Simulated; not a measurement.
The numbers below are computed, except where a source is named.
Tm60+, 9 electrons, occupied as [He] 2s2 2p5 (the NIST ground configuration). Level of theory: scalar-relativistic Kohn-Sham, BLYP, spin-polarised, spherical densities, point nucleus; open shells are filled with parallel spins first (spin-orbit coupling, left out, can overturn this in heavy ions) (a radial shooting solver on a logarithmic mesh with Libxc functionals).

Radial electron density D(r) = 4 pi r^2 rho(r):

```
   r/bohr * D(r) (the largest magnitude, 90.7, reaches the edge; | marks zero)
0.0007295 | *
0.0008095 | *
0.0009054 |  *
 0.001005 |  *
 0.001124 |   *
 0.001247 |    *
 0.001395 |     *
 0.001547 |      *
 0.001731 |       *
 0.001921 |        *
 0.002131 |          *
 0.002384 |           *
 0.002645 |             *
 0.002958 |                *
 0.003283 |                  *
 0.003672 |                     *
 0.004074 |                        *
 0.004557 |                           *
 0.005056 |                              *
  0.00561 |                                  *
 0.006275 |                                      *
 0.006963 |                                         *
 0.007788 |                                            *
 0.008642 |                                               *
 0.009666 |                                                  *
  0.01073 |                                                    *
    0.012 |                                                     *
  0.01331 |                                                     *
  0.01477 |                                                     *
  0.01652 |                                                   *
  0.01833 |                                                 *
   0.0205 |                                               *
  0.02275 |                                            *
  0.02545 |                                          *
  0.02824 |                                         *
  0.03158 |                                        *
  0.03505 |                                         *
  0.03889 |                                           *
  0.04349 |                                               *
  0.04826 |                                                  *
  0.05398 |                                                     *
   0.0599 |                                                      *
    0.067 |                                                     *
  0.07434 |                                                  *
  0.08315 |                                            *
  0.09226 |                                    *
   0.1024 |                            *
   0.1145 |                   *
   0.1271 |             *
   0.1421 |       *
   0.1577 |   *
   0.1764 | *
   0.1957 |*
   0.2189 *
   0.2429 *
   0.2695 *
   0.3015 *
   0.3345 *
   0.3741 *
```

D(r) has 2 maxima, at r = 0.0131, 0.0609 bohr, and minima at 0.0306 bohr, inside which lie 2.10 electrons.

The calculation behind this took 0.08 s of wall time on one thread (processor not recorded).
